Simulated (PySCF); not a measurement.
# Finite-field polarisability of Rn (radon, neutral)

[Rn], closed-shell 1S. All numbers are calculated (PySCF 2.14, the spin-free X2C one-electron Hamiltonian (Gaussian nucleus), in aug-cc-pVQZ-DK3 (10s9p7d4f2g, 118 functions)). Frozen: [Xe] 4f14 5d10. Energy changes in a uniform field (μhartree):

| axis | F (au) | HF | MP2 | CCSD | CCSD(T) |
| --- | --- | --- | --- | --- | --- |
| x | 0.0025 | -102.231 | -105.500 | -104.769 | -105.509 |
| x | 0.005 | -409.068 | -422.161 | -419.233 | -422.197 |

**Question.** Derive α along x at CCSD(T) from the two fields.

**Answer.** With ΔE = −αF²/2 − γF⁴/24, α = −(16 ΔE(F) − ΔE(2F))/(6F²) = 33.76 bohr³.

**Question.** And the mean polarisability at each level?

**Answer.** HF 32.71, MP2 33.76, CCSD 33.52, CCSD(T) 33.76 bohr³. Reference: 35 ± 2 bohr³ (recommended; Schwerdtfeger and Nagle, table of static dipole polarizabilities (2023 update)).
